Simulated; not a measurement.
**BGeH6N: structure from calculated spectroscopic constants**

These gas-phase data were calculated for one isomer of BGeH6N at B3LYP-D3(BJ)/def2-SVP (harmonic, unscaled wavenumbers; equilibrium rotational constants with average atomic masses):

```
rotational constants            : 30.64, 3.284, 3.078 GHz
all wavenumbers above 1500 cm⁻¹ : 3655, 3563, 2590, 2102, 2100, 2077, 1605
dipole moment                   : 2.55 D (PBE0/def2-TZVPD)
```

Candidates:

(1) `N[BH][GeH3]`, a singlet
(2) `B[NH][GeH3]`, a singlet

Task: Which candidate do the data belong to?

Result: Candidate (1). 2 modes lie between 3250 and 3800 cm⁻¹, one for each N–H bond, while (2) has 1.

The same quantities for all candidates:

```
     rotational constants (GHz)               wavenumbers above 1500 cm⁻¹  dipole (D)  E above the lowest, B3LYP-D3(BJ)/def2-SVP (kcal/mol)
(1)         30.64, 3.284, 3.078  3655, 3563, 2590, 2102, 2100, 2077, 1605        2.55                                                   0.3
(2)         32.28, 3.915, 3.652        3569, 2625, 2541, 2177, 2131, 2127        1.76                                                   0.0
```

Harmonic stretches to hydrogen usually lie a few per cent above observed fundamentals. Each candidate is one conformer. Programs: an electronic-structure code.

Time and hardware: 6 timed runs behind this (inputs of 9 atoms) needed 2.5 to 45 s of wall time each (median 7.7 s), on 2 threads of Intel Xeon 6975P-C (Granite Rapids). Launch command: `dft run input.yaml --threads 2 --pin off --max-ram 4350MiB --events-out events.jsonl --progress --plain --runs-dir runs`. The hosts were shared, so the times are rough. The program was a development build.
